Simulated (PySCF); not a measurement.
Constitutional and geometric isomers with formula CH6Si3. Gas-phase values, no solvent. One relaxed conformer stands for each flexible species; it need not be the lowest. Strings in code marks are SMILES.

The S1 excitation (TDA) from two functionals at the same geometries (PBE0-D3(BJ)/def2-TZVP), both in PySCF: PBE-D3(BJ)/def2-TZVP and PBE0-D3(BJ)/def2-TZVP. Excitations are Tamm–Dancoff values on a coarser integration grid. The basis has no diffuse functions, so Rydberg states are missing or too high.

```json
[
 {"species": "`C1=[SiH][SiH2][SiH2]1`", "PBE0-D3(BJ)/def2-TZVP (eV)": "4.50"},
 {"species": "`[SiH](=C=[SiH2])[SiH3]`", "PBE0-D3(BJ)/def2-TZVP (eV)": "3.22"},
 {"species": "`C=[Si]1[SiH2][SiH2]1`", "PBE0-D3(BJ)/def2-TZVP (eV)": "3.35"},
 {"species": "`[Si]1(=[SiH][SiH2]1)C`", "PBE0-D3(BJ)/def2-TZVP (eV)": "3.95"},
 {"species": "`[SiH2]1[SiH2]C1=[SiH2]`", "PBE0-D3(BJ)/def2-TZVP (eV)": "3.33"},
 {"species": "`[SiH2]=C[SiH]=[SiH2]` (Si–C–Si–Si torsion 48°)", "PBE0-D3(BJ)/def2-TZVP (eV)": "2.77"}
]
```

### Question
What does PBE-D3(BJ)/def2-TZVP give for each?

### Answer

- `C1=[SiH][SiH2][SiH2]1`: 4.07
- `[SiH](=C=[SiH2])[SiH3]`: 3.13
- `C=[Si]1[SiH2][SiH2]1`: 3.17
- `[Si]1(=[SiH][SiH2]1)C`: 3.84
- `[SiH2]1[SiH2]C1=[SiH2]`: 2.90
- `[SiH2]=C[SiH]=[SiH2]` (Si–C–Si–Si torsion 48°): 2.45
Over these rows, drawn at random from the members with no instability flagged (it was tested for open shells, ions and some series alone), PBE minus PBE0-D3(BJ): mean -0.26 eV, from -0.43 eV to -0.09 eV.
